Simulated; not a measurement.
**Nudged elastic band run: B₉H₂N₉**

Input file:

```yaml
crystal:
  lattice:
    - [7.53, 0.0, 0.0]
    - [-3.765, 6.521171, 0.0]
    - [0.0, 0.0, 12.0]
  atoms:
    - { symbol: B, position: [0.00147538, -0.00911958, 0.07129361] }
    - { symbol: "N", position: [0.22369369, 0.10200482, 0.07129923] }
    - { symbol: B, position: [0.00146366, 0.32420661, 0.07110863] }
    - { symbol: "N", position: [0.22367716, 0.43530924, 0.07090793] }
    - { symbol: B, position: [0.00147206, 0.65754054, 0.07128658] }
    - { symbol: "N", position: [0.22369107, 0.76864334, 0.07131646] }
    - { symbol: B, position: [0.3347949, -0.00912845, 0.07129658] }
    - { symbol: "N", position: [0.5570134, 0.10197842, 0.07121062] }
    - { symbol: B, position: [0.33482895, 0.32424406, 0.07101599] }
    - { symbol: "N", position: [0.5570119, 0.43531805, 0.07080015] }
    - { symbol: B, position: [0.33481391, 0.65753298, 0.07107101] }
    - { symbol: "N", position: [0.55701081, 0.76863865, 0.07095667] }
    - { symbol: B, position: [0.66810323, -0.00914928, 0.07116148] }
    - { symbol: "N", position: [0.8903445, 0.10197805, 0.0712454] }
    - { symbol: B, position: [0.6681021, 0.32420111, 0.07108884] }
    - { symbol: "N", position: [0.89034664, 0.4353147, 0.07121344] }
    - { symbol: B, position: [0.66808044, 0.6575105, 0.07095914] }
    - { symbol: "N", position: [0.89033795, 0.76864645, 0.07130766] }
    - { symbol: H, position: [0.48211135, 0.56645029, 0.32548777] }
    - { symbol: H, position: [0.36747399, 0.49986413, 0.32397221] }
basis:
  ecutwfc: 420.0
kpoints:
  mp_grid: { grid: [2, 2, 1] }
hamiltonian:
  xc: pbe
  dispersion: d3bj
scf:
  occupations: { method: gaussian, width: 0.02 }
  lower_state_search: "off"
neb:
  images: 3
  f_tol: 0.05
  initial_path: idpp
  max_iterations: 80
  optimiser: lbfgs
  final_atoms:
    - { symbol: B, position: [0.00401211, 0.00589935, 0.06556738] }
    - { symbol: "N", position: [0.22620581, 0.1169826, 0.06534974] }
    - { symbol: B, position: [0.00400069, 0.3392033, 0.06573072] }
    - { symbol: "N", position: [0.22622087, 0.45030536, 0.06569843] }
    - { symbol: B, position: [0.00399554, 0.67253859, 0.0657403] }
    - { symbol: "N", position: [0.22621625, 0.78366077, 0.06578934] }
    - { symbol: B, position: [0.33733771, 0.00591394, 0.0655393] }
    - { symbol: "N", position: [0.55953906, 0.11699142, 0.06546373] }
    - { symbol: B, position: [0.33730072, 0.33916587, 0.06548034] }
    - { symbol: "N", position: [0.55954624, 0.45032035, 0.06542963] }
    - { symbol: B, position: [0.33731572, 0.67252481, 0.06574536] }
    - { symbol: "N", position: [0.55954431, 0.78365321, 0.06568935] }
    - { symbol: B, position: [0.67064914, 0.00589153, 0.06563801] }
    - { symbol: "N", position: [0.89287409, 0.11698384, 0.0656688] }
    - { symbol: B, position: [0.67063174, 0.33916889, 0.06551439] }
    - { symbol: "N", position: [0.89286813, 0.45031145, 0.06576138] }
    - { symbol: B, position: [0.67064883, 0.67254567, 0.06557597] }
    - { symbol: "N", position: [0.89287646, 0.78365082, 0.06569907] }
    - { symbol: H, position: [0.48024818, 0.31369959, 0.31229788] }
    - { symbol: H, position: [0.39003821, 0.21087077, 0.32662081] }
  order_check: true
```

Launched with:

```bash
$ dft run input.yaml --threads 1 --pin off --max-ram 3072MiB --backend cpu --events-out ev --progress --plain --runs-dir out
```

Output, in part (warnings, iteration lines):

```
NEB end point (image 0): max|allowed force component| = 4.883e-3 eV/Å (the criterion of neb.relax_end_points is 1.000e-2)
NEB end point (image 4): max|allowed force component| = 1.364e-2 eV/Å (the criterion of neb.relax_end_points is 1.000e-2)
NEB iter   1: max|band force component| = 6.893e-1 eV/Å  barrier→ = 0.0200 eV  barrier← = 0.0202 eV  Δτ_max = 0.0127 Å  (35 SCF iters)
NEB iter   2: max|band force component| = 2.880e-1 eV/Å  barrier→ = 0.0144 eV  barrier← = 0.0146 eV  CI = image 2  Δτ_max = 0.0041 Å  (16 SCF iters)
NEB iter   3: max|band force component| = 2.280e-1 eV/Å  barrier→ = 0.0127 eV  barrier← = 0.0130 eV  CI = image 2  Δτ_max = 0.0187 Å  (15 SCF iters)
NEB iter   4: max|band force component| = 1.034e-1 eV/Å  barrier→ = 0.0099 eV  barrier← = 0.0102 eV  CI = image 2  Δτ_max = 0.0083 Å  (18 SCF iters)
NEB iter   5: max|band force component| = 1.886e-1 eV/Å  barrier→ = 0.0104 eV  barrier← = 0.0106 eV  CI = image 2  Δτ_max = 0.0034 Å  (18 SCF iters)
NEB iter   6: max|band force component| = 7.859e-2 eV/Å  barrier→ = 0.0084 eV  barrier← = 0.0087 eV  CI = image 2  Δτ_max = 0.0010 Å  (15 SCF iters)
NEB iter   7: max|band force component| = 7.326e-2 eV/Å  barrier→ = 0.0081 eV  barrier← = 0.0084 eV  CI = image 2  Δτ_max = 0.0027 Å  (12 SCF iters)
NEB iter   8: max|band force component| = 5.611e-2 eV/Å  barrier→ = 0.0077 eV  barrier← = 0.0079 eV  CI = image 2  Δτ_max = 0.0043 Å  (13 SCF iters)
NEB iter   9: max|band force component| = 6.917e-2 eV/Å  barrier→ = 0.0072 eV  barrier← = 0.0075 eV  CI = image 2  Δτ_max = 0.0011 Å  (13 SCF iters)
NEB iter  10: max|band force component| = 5.854e-2 eV/Å  barrier→ = 0.0070 eV  barrier← = 0.0073 eV  CI = image 2  Δτ_max = 0.0012 Å  (13 SCF iters)
NEB iter  11: max|band force component| = 4.671e-2 eV/Å  barrier→ = 0.0069 eV  barrier← = 0.0072 eV  CI = image 2  Δτ_max = 0.1196 Å  (10 SCF iters)
NEB iter  12: max|band force component| = 1.438e-1 eV/Å  barrier→ = 0.0045 eV  barrier← = 0.0048 eV  CI = image 1  Δτ_max = 0.1107 Å  (7 SCF iters)
NEB iter  13: max|band force component| = 1.423e-1 eV/Å  barrier→ = 0.0023 eV  barrier← = 0.0026 eV  CI = image 2  Δτ_max = 0.0826 Å  (20 SCF iters)
NEB iter  14: max|band force component| = 1.084e-2 eV/Å  barrier→ = 0.0019 eV  barrier← = 0.0022 eV  CI = image 2  CI's point: of a kind that is not told: the force calls were inconclusive, a negative curvature could not be distinguished from the path's own, the only one lies far off the path, or fixed occupations may fill a level only in part  Δτ_max = 0.0000 Å  (283 SCF iters)
```

The run converged. The band force fell under the threshold earlier too, but the program's further tests of the path sent the band on. The top lies less than 8 meV above the higher end, about what the thresholds resolve: the motion is nearly free. By the program's own check the climbing image is of a kind that is not told: the force calls were inconclusive, a negative curvature could not be distinguished from the path's own, the only one lies far off the path, or fixed occupations may fill a level only in part (lowest curvatures found: -0.00 and 0.02 eV/Å²). Limits of this set-up: slab without dipole correction.

Final band:

| image | path coordinate (Å) | energy (eV) |
| --- | --- | --- |
| 0 | 0.00 | 0.000 |
| 1 | 0.72 | 0.002 |
| 2 | 1.44 | 0.002 |
| 3 | 2.22 | 0.001 |
| 4 | 3.00 | 0.000 |

Run time: 3.1 min on 1 thread of AMD EPYC 9R45 96-Core Processor (Zen 5), on a shared host, peak memory 0.99 GiB.
